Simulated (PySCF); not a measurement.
PySCF input (BP86/def2-TZVPD):

```python
from pyscf import gto, scf, dft

mol = gto.M(
    atom='''
    Ba   -0.01060137    0.50276458    0.12137069
    Cl    1.80171731   -0.38564381   -1.87680956
    Cl   -1.76679514   -1.27052188    1.47700023
    ''',
    basis='def2-tzvpd',
    ecp='def2-tzvp',
    charge=-1,
    spin=1,
    verbose=4,
)

mf = dft.UKS(mol, xc='bp86').density_fit(auxbasis='def2-universal-jkfit')
mf.grids.level = 3
mf.conv_tol = 1e-9
mf.max_cycle = 100
mf.max_memory = 1500
mf.kernel()
if not mf.converged:
    mf = mf.newton()
    mf.kernel(mf.make_rdm1())
for _ in range(2):
    mo, _, stable, _ = mf.stability(return_status=True)
    if stable:
        break
    mf.kernel(mf.make_rdm1(mo, mf.mo_occ))
mf.analyze()
```

Output:

```
ECP def2-tzvp not found for  Cl
PySCF version 2.14.0

[INPUT] verbose = 4
[INPUT] num. atoms = 3
[INPUT] num. electrons = 45
[INPUT] charge = -1
[INPUT] spin (= nelec alpha-beta = 2S) = 1
[INPUT] symmetry False subgroup None
[INPUT] Mole.unit = angstrom
[INPUT] Symbol           X                Y                Z      unit          X                Y                Z       unit  Magmom
[INPUT]  1 Ba    -0.010601370000   0.502764580000   0.121370690000 AA   -0.020033685845   0.950087361332   0.229357363649 Bohr   0.0
[INPUT]  2 Cl     1.801717310000  -0.385643810000  -1.876809560000 AA    3.404752269788  -0.728761182534  -3.546656056365 Bohr   0.0
[INPUT]  3 Cl    -1.766795140000  -1.270521880000   1.477000230000 AA   -3.338758932813  -2.400938388468   2.791125920620 Bohr   0.0

nuclear repulsion = 94.0797107466927
number of shells = 46
number of NR pGTOs = 204
number of NR cGTOs = 132
basis = def2-tzvpd
ecp = def2-tzvp

******** <class 'pyscf.df.df_jk.DFUKS'> ********
method = DFUKS
initial guess = minao
damping factor = 0
level_shift factor = 0
DIIS = <class 'pyscf.scf.diis.CDIIS'>
diis_start_cycle = 1
diis_space = 8
diis_damp = 0
SCF conv_tol = 1e-09
SCF conv_tol_grad = None
SCF max_cycles = 100
direct_scf = False
number electrons alpha = 23  beta = 22
XC library pyscf.dft.libxc version 7.1.2
    S. Lehtola, C. Steigemann, M. J. T. Oliveira, and M. A. L. Marques,  SoftwareX 7, 1–5 (2018)
XC functionals = bp86
    A. D. Becke,  Phys. Rev. A 38, 3098 (1988)
    J. P. Perdew,  Phys. Rev. B 33, 8822 (1986)
    J. P. Perdew,  Phys. Rev. B 34, 7406–7406 (1986)
radial grids:
    Treutler-Ahlrichs [JCP 102, 346 (1995); DOI:10.1063/1.469408] (M4) radial grids

becke partition: Becke, JCP 88, 2547 (1988); DOI:10.1063/1.454033
pruning grids: <function nwchem_prune>
grids dens level: 3
symmetrized grids: False
atomic radii adjust function: <function treutler_atomic_radii_adjust>
small_rho_cutoff = 0
Set gradient conv threshold to 3.16228e-05
tot grids = 61688
init E= -940.907559079855
  alpha nocc = 23  HOMO = -0.25201068241344  LUMO = -0.246663111636054
  beta  nocc = 22  HOMO = -0.453506084740464  LUMO = -0.252010682413435

WARN: HOMO -0.25201068241344 >= LUMO -0.252010682413435

cycle= 1 E= -946.106260886221  delta_E= -5.2  |g|= 0.464  |ddm|= 4.71
[...]
  beta  nocc = 22  HOMO = -0.102795248854658  LUMO = 0.0438943772636561
  HOMO = 0.0174013376953  LUMO = 0.0438943772637  gap/eV = 0.72091
Extra cycle  E= -946.292982885133  delta_E= 9.32e-12  |g|= 7.53e-06  |ddm|= 2.79e-05
converged SCF energy = -946.292982885133  <S^2> = 0.75020731  2S+1 = 2.0002073
uhf_internal: lowest eigs of H = [0.34167927 0.36426896 0.36694331]
<class 'pyscf.df.df_jk.DFUKS'> wavefunction is stable in the internal stability analysis
**** SCF Summaries ****
Total Energy =                        -946.292982885133256
Nuclear Repulsion Energy =              94.079710746692697
One-electron Energy =                -1509.507670002786654
Two-electron Energy =                  469.134976370960658
Two-electron Coulomb Energy =          529.718581829376944
DFT Exchange-Correlation Energy =      -60.583605458416258
HOMO-LUMO gap [eV] =                     0.720912326537624
**** MO energy ****
                             alpha | beta                alpha | beta
MO #1   energy= -100.509161605218  | -100.509148547289  occ= 1 | 1
MO #2   energy= -100.509159148982  | -100.509146089385  occ= 1 | 1
MO #3   energy= -8.97447909148178  | -8.97446234052065  occ= 1 | 1
MO #4   energy= -8.97447335400718  | -8.97445660749029  occ= 1 | 1
MO #5   energy= -6.79068737565136  | -6.79063987456337  occ= 1 | 1
MO #6   energy= -6.79067690217449  | -6.79062904686594  occ= 1 | 1
MO #7   energy= -6.79052641175972  | -6.79053721779193  occ= 1 | 1
MO #8   energy= -6.79052394756166  | -6.790535164872    occ= 1 | 1
MO #9   energy= -6.79033831210895  | -6.79032932559687  occ= 1 | 1
MO #10  energy= -6.79033130675256  | -6.79032234456322  occ= 1 | 1
MO #11  energy= -1.10125939238519  | -1.0993212588975   occ= 1 | 1
MO #12  energy= -0.565544698519114 | -0.56440815507699  occ= 1 | 1
MO #13  energy= -0.553913680585066 | -0.552382087313646 occ= 1 | 1
MO #14  energy= -0.542424930777853 | -0.539040864525536 occ= 1 | 1
MO #15  energy= -0.516901833698307 | -0.515838487970852 occ= 1 | 1
MO #16  energy= -0.499737210714385 | -0.498640767017976 occ= 1 | 1
MO #17  energy= -0.123716572207139 | -0.123369439872779 occ= 1 | 1
MO #18  energy= -0.114235835151876 | -0.113850901443166 occ= 1 | 1
MO #19  energy= -0.109121372886913 | -0.108985639304004 occ= 1 | 1
MO #20  energy= -0.107260467838509 | -0.107053419274736 occ= 1 | 1
MO #21  energy= -0.106372835785625 | -0.106264595815352 occ= 1 | 1
MO #22  energy= -0.102862404134543 | -0.102795248854658 occ= 1 | 1
MO #23  energy= 0.0174013376953017 | 0.0438943772636561 occ= 1 | 0
MO #24  energy= 0.0548812405536373 | 0.0775317506330126 occ= 0 | 0
MO #25  energy= 0.0606716926173652 | 0.0812410111448156 occ= 0 | 0
MO #26  energy= 0.0777010571412308 | 0.0864731126900475 occ= 0 | 0
MO #27  energy= 0.0881748885076058 | 0.0991498830826529 occ= 0 | 0
MO #28  energy= 0.0952576116329291 | 0.105187325613335  occ= 0 | 0
MO #29  energy= 0.0992357100886158 | 0.10756757644281   occ= 0 | 0
MO #30  energy= 0.114805113621308  | 0.119607645641402  occ= 0 | 0
MO #31  energy= 0.115265923408163  | 0.119818415887615  occ= 0 | 0
MO #32  energy= 0.136668779148856  | 0.147947130547757  occ= 0 | 0
MO #33  energy= 0.138892301662119  | 0.15018738362182   occ= 0 | 0
MO #34  energy= 0.14728811679306   | 0.152290125550656  occ= 0 | 0
MO #35  energy= 0.159930424244724  | 0.165635182750183  occ= 0 | 0
MO #36  energy= 0.171718031784095  | 0.170324489271788  occ= 0 | 0
MO #37  energy= 0.172101173539474  | 0.178758703955063  occ= 0 | 0
MO #38  energy= 0.174625489465029  | 0.180118283448627  occ= 0 | 0
MO #39  energy= 0.176879328883266  | 0.184378562974133  occ= 0 | 0
MO #40  energy= 0.188655027572925  | 0.190993008035665  occ= 0 | 0
MO #41  energy= 0.198375674389297  | 0.20222791558488   occ= 0 | 0
MO #42  energy= 0.199730475687894  | 0.206095796112209  occ= 0 | 0
MO #43  energy= 0.200321805526745  | 0.209701586534474  occ= 0 | 0
MO #44  energy= 0.20572703885446   | 0.212943228695423  occ= 0 | 0
MO #45  energy= 0.210884023394957  | 0.218342483130954  occ= 0 | 0
MO #46  energy= 0.232989958325077  | 0.241028987564261  occ= 0 | 0
MO #47  energy= 0.302441540353376  | 0.304438721065969  occ= 0 | 0
MO #48  energy= 0.302935996202894  | 0.305154252117385  occ= 0 | 0
MO #49  energy= 0.303589176264168  | 0.305297096584559  occ= 0 | 0
MO #50  energy= 0.311819147538673  | 0.312529115890941  occ= 0 | 0
MO #51  energy= 0.324583278346736  | 0.328034933834375  occ= 0 | 0
MO #52  energy= 0.344758090581495  | 0.346250881236095  occ= 0 | 0
MO #53  energy= 0.349352915882504  | 0.351497136153539  occ= 0 | 0
MO #54  energy= 0.352393121204269  | 0.355456357611243  occ= 0 | 0
MO #55  energy= 0.353516387254298  | 0.356415811213575  occ= 0 | 0
MO #56  energy= 0.371597391532867  | 0.373970388472362  occ= 0 | 0
MO #57  energy= 0.384961838173108  | 0.387633878958752  occ= 0 | 0
MO #58  energy= 0.406488261481845  | 0.40825271052026   occ= 0 | 0
MO #59  energy= 0.58266480418718   | 0.583654450615374  occ= 0 | 0
MO #60  energy= 0.58342333114268   | 0.585195417177764  occ= 0 | 0
MO #61  energy= 0.586611196288573  | 0.587777419048512  occ= 0 | 0
MO #62  energy= 0.593700117351984  | 0.595024553638707  occ= 0 | 0
MO #63  energy= 0.607638596962757  | 0.609096679409772  occ= 0 | 0
MO #64  energy= 0.623419575424288  | 0.630144741781142  occ= 0 | 0
MO #65  energy= 0.666481497370564  | 0.681140452653702  occ= 0 | 0
MO #66  energy= 0.676525818798285  | 0.688540725778098  occ= 0 | 0
MO #67  energy= 0.703235412794852  | 0.709772404616324  occ= 0 | 0
MO #68  energy= 0.715578560101806  | 0.716101495204375  occ= 0 | 0
MO #69  energy= 0.717103647082137  | 0.717320768349472  occ= 0 | 0
MO #70  energy= 0.717409403555057  | 0.719891354638413  occ= 0 | 0
MO #71  energy= 0.726957880688675  | 0.727961118302716  occ= 0 | 0
MO #72  energy= 0.730847054876892  | 0.732031757593319  occ= 0 | 0
MO #73  energy= 0.733245358652633  | 0.735341289798441  occ= 0 | 0
MO #74  energy= 0.750345271699442  | 0.752035538561739  occ= 0 | 0
MO #75  energy= 0.762024283633266  | 0.76445892846868   occ= 0 | 0
MO #76  energy= 0.762840147841579  | 0.765046716631247  occ= 0 | 0
MO #77  energy= 0.765047177409153  | 0.76654014102289   occ= 0 | 0
MO #78  energy= 0.787581158835502  | 0.792012405251744  occ= 0 | 0
MO #79  energy= 0.788661192070026  | 0.798114238231313  occ= 0 | 0
MO #80  energy= 0.858668467575882  | 0.862158400814023  occ= 0 | 0
MO #81  energy= 0.980891972962914  | 0.982164172443501  occ= 0 | 0
MO #82  energy= 0.984368106245871  | 0.985843863183653  occ= 0 | 0
MO #83  energy= 0.994026706405649  | 0.995650358177752  occ= 0 | 0
MO #84  energy= 1.00354328153016   | 1.00558607467329   occ= 0 | 0
MO #85  energy= 1.00569667576806   | 1.007801906577     occ= 0 | 0
MO #86  energy= 1.00793609552092   | 1.00908175060391   occ= 0 | 0
MO #87  energy= 1.01703138536626   | 1.01922049230168   occ= 0 | 0
MO #88  energy= 1.14602170116757   | 1.14660945670929   occ= 0 | 0
MO #89  energy= 1.15047389644984   | 1.15186039365603   occ= 0 | 0
MO #90  energy= 2.00077460099655   | 2.00078274144796   occ= 0 | 0
MO #91  energy= 2.00245754281846   | 2.00251967265481   occ= 0 | 0
MO #92  energy= 2.00534114075596   | 2.00525780434794   occ= 0 | 0
MO #93  energy= 2.00719415765234   | 2.00715050248014   occ= 0 | 0
MO #94  energy= 2.0259813088004    | 2.02637579586921   occ= 0 | 0
MO #95  energy= 2.02989531803972   | 2.03023533257156   occ= 0 | 0
MO #96  energy= 2.03325242337454   | 2.03349864049549   occ= 0 | 0
MO #97  energy= 2.03486154732492   | 2.03513119289041   occ= 0 | 0
MO #98  energy= 2.0582104383779    | 2.0584484854087    occ= 0 | 0
MO #99  energy= 2.07053003860134   | 2.07090213403164   occ= 0 | 0
MO #100 energy= 2.17970390438691   | 2.17979369620062   occ= 0 | 0
MO #101 energy= 2.18242368572083   | 2.18249274020774   occ= 0 | 0
MO #102 energy= 2.18343656794068   | 2.18341461464847   occ= 0 | 0
MO #103 energy= 2.1872612105744    | 2.18729228997696   occ= 0 | 0
MO #104 energy= 2.18838995078022   | 2.18844171418349   occ= 0 | 0
[...]
```
